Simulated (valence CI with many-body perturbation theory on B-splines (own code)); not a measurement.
## Which ion has this spectrum?

A relativistic CI+MBPT calculation for an atom or ion with 32 electrons gives these levels (Ry):

| J | Parity | E | g |
| --- | --- | --- | --- |
| 0 | even | 0.000 |  |
| 1 | even | 47.481 | 1.49 |
| 2 | even | 47.964 | 1.16 |
| 2 | odd | 61.371 | 1.50 |
| 1 | odd | 63.046 | 1.12 |
| 2 | odd | 67.121 | 0.75 |
| 1 | odd | 69.501 | 0.84 |
| 2 | odd | 77.442 | 1.28 |
| 3 | odd | 77.601 | 1.10 |
| 1 | even | 81.165 | 0.47 |
| 2 | even | 81.673 | 1.11 |
| 3 | even | 91.167 | 1.33 |
| 2 | even | 92.146 | 1.04 |
| 2 | even | 95.821 | 1.31 |

The energies are calculated, and their last digits are not significant.

Problem. Which is it?
A. Rf72+
B. Bh75+
C. Sg74+
D. Db73+

Solution. D. Db73+, ground level (4s^2 4p1/2^2) J=0.

Run time: the calculation behind this needed 2.5 min (wall time) on one thread of Arm Neoverse V1. The host was shared with other jobs.
